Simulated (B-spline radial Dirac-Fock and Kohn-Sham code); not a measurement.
Method: Dirac-Fock densities. Computed with a radial finite-basis atomic code.

Question: This computed X-ray form factor belongs to an atom or ion in its tabulated ground configuration. Which?

```
sin θ/λ (Å⁻¹)      f₀
         0.16  58.268
         0.22  57.626
         0.32  56.148
         0.38  55.037
         0.78  44.698
         0.93  40.246
         1.33  29.426
          1.9  19.654
         2.72  14.046
```

Answer: Cm³⁷⁺, with 59 electrons in [Kr] 4d10 4f13. f₀ tends to the number of electrons as s goes to zero, which the first rows give only roughly, and the rate of fall reflects the nuclear charge, 96.

Question: This computed X-ray form factor belongs to an atom or ion in its tabulated ground configuration. Which?

```tsv
sin θ/λ (Å⁻¹)	f₀
0.04	16.999
0.08	16.995
0.09	16.993
0.12	16.988
0.14	16.983
0.21	16.962
0.57	16.725
1.28	15.687
2.35	13.210
```

Answer: Mt⁹²⁺, with 17 electrons in [Ne] 3s2 3p5. f₀ tends to the number of electrons as s goes to zero, which the first rows give only roughly, and the rate of fall reflects the nuclear charge, 109.

Question: This computed X-ray form factor belongs to an atom or ion in its tabulated ground configuration. Which?

| sin θ/λ (Å⁻¹) | f₀ |
| --- | --- |
| 0.1 | 51.688 |
| 0.4 | 47.333 |
| 0.5 | 44.990 |
| 0.9 | 33.966 |
| 1.6 | 19.808 |
| 2 | 16.133 |
| 2.5 | 13.415 |
| 4 | 7.509 |
| 5 | 5.543 |

Answer: At³³⁺, with 52 electrons in [Kr] 4d10 4f6. f₀ tends to the number of electrons as s goes to zero, which the first rows give only roughly, and the rate of fall reflects the nuclear charge, 85.

Question: This computed X-ray form factor belongs to an atom or ion in its tabulated ground configuration. Which?

| sin θ/λ (Å⁻¹) | f₀ |
| --- | --- |
| 0.15 | 60.097 |
| 0.3 | 55.015 |
| 0.4 | 50.573 |
| 0.7 | 36.796 |
| 0.9 | 29.489 |
| 1 | 26.588 |
| 1.1 | 24.154 |
| 1.2 | 22.134 |
| 1.6 | 17.019 |

Answer: Os¹⁴⁺, with 62 electrons in [Kr] 4d10 4f14 5s2. f₀ tends to the number of electrons as s goes to zero, which the first rows give only roughly, and the rate of fall reflects the nuclear charge, 76.

Question: This computed X-ray form factor belongs to an atom or ion in its tabulated ground configuration. Which?

```tsv
sin θ/λ (Å⁻¹)	f₀
0.03	50.955
0.04	50.921
0.12	50.292
0.34	45.740
0.44	42.683
2.07	13.391
3.49	6.807
4.52	5.003
5.87	3.901
```

Answer: Ta²²⁺, with 51 electrons in [Kr] 4d10 4f5. f₀ tends to the number of electrons as s goes to zero, which the first rows give only roughly, and the rate of fall reflects the nuclear charge, 73.
